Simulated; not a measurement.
Species: Md II. Configuration: [Rn] 5f13 7s1.

Calculated with a radial shooting solver on a logarithmic mesh with Libxc functionals: scalar-relativistic Kohn-Sham, PBE, spin-polarised, spherical densities, point nucleus; open shells are filled with parallel spins first (spin-orbit coupling, left out, can overturn this in heavy ions).

Energy parts (Ry):
| part | energy |
|---|---|
| total | -71307.5366 |
| kinetic | 88187.2104 |
| electron-nucleus | -184495.9418 |
| Hartree | 26123.9325 |
| exchange-correlation | -1122.7377 |

Orbitals (lengths in bohr, moments of r in powers of bohr; r(max) is where P^2 peaks; r(90%) holds 90 % of the orbital's charge):
\begin{tabular}{lrrrrr}
orbital & occ. & eigenvalue (Ry) & r(90%) & <r^4> & r(max) \\ \hline
1s up & 1 & -10782.22 & 0.0221 & 1.158e-07 & 0.006740 \\
1s down & 1 & -10782.22 & 0.0221 & 1.158e-07 & 0.006740 \\
2s up & 1 & -2092.298 & 0.0776 & 0.00001511 & 0.04142 \\
2s down & 1 & -2092.298 & 0.0776 & 0.00001511 & 0.04142 \\
2p up & 3 & -1668.513 & 0.0779 & 0.00001547 & 0.03660 \\
2p down & 3 & -1668.512 & 0.0779 & 0.00001547 & 0.03660 \\
3s up & 1 & -543.6619 & 0.188 & 0.0005323 & 0.1182 \\
3s down & 1 & -543.6511 & 0.188 & 0.0005323 & 0.1182 \\
3p up & 3 & -428.6573 & 0.202 & 0.0006938 & 0.1237 \\
3p down & 3 & -428.6457 & 0.202 & 0.0006938 & 0.1237 \\
3d up & 5 & -344.1504 & 0.190 & 0.0005441 & 0.1016 \\
3d down & 5 & -344.1412 & 0.190 & 0.0005441 & 0.1016 \\
4s up & 1 & -145.9644 & 0.392 & 0.01028 & 0.2622 \\
4s down & 1 & -145.9573 & 0.392 & 0.01028 & 0.2622 \\
4p up & 3 & -108.6180 & 0.433 & 0.01517 & 0.2855 \\
4p down & 3 & -108.6121 & 0.433 & 0.01517 & 0.2855 \\
4d up & 5 & -76.41267 & 0.457 & 0.01860 & 0.2879 \\
4d down & 5 & -76.40598 & 0.457 & 0.01859 & 0.2879 \\
4f up & 7 & -44.05359 & 0.459 & 0.01867 & 0.2458 \\
4f down & 7 & -44.04311 & 0.459 & 0.01866 & 0.2458 \\
5s up & 1 & -33.98327 & 0.782 & 0.1656 & 0.5324 \\
5s down & 1 & -33.95211 & 0.782 & 0.1654 & 0.5323 \\
5p up & 3 & -21.99822 & 0.897 & 0.2858 & 0.5983 \\
5p down & 3 & -21.95867 & 0.897 & 0.2855 & 0.5982 \\
5d up & 5 & -10.92778 & 1.06 & 0.5492 & 0.6662 \\
5d down & 5 & -10.88227 & 1.06 & 0.5489 & 0.6659 \\
6s up & 1 & -5.08781 & 1.75 & 4.111 & 1.116 \\
6s down & 1 & -5.04648 & 1.75 & 4.115 & 1.116 \\
6p up & 3 & -2.38298 & 2.31 & 12.45 & 1.373 \\
6p down & 3 & -2.34524 & 2.30 & 12.31 & 1.374 \\
5f up & 7 & -0.92519 & 1.75 & 5.204 & 0.8042 \\
5f down & 6 & -0.87880 & 1.75 & 5.130 & 0.8039 \\
7s up & 1 & -0.73736 & 4.99 & 265.3 & 2.970 \\
7s down & 0 & -0.67215 & 4.92 & 253.0 & 2.963 \\
\end{tabular}

The highest occupied level is 7s up at -10.032 eV. Spin moment in Bohr magnetons: 2. The density falls to 0.001 e/bohr^3 at r = 4.30 bohr. Summed over all electrons, <r^2> = 65.79 bohr^2, which gives a Langevin (diamagnetic) susceptibility term of -52.1 x 10^-6 cm^3/mol.

The run behind this needed 0.44 s of wall time on one thread (processor not recorded).
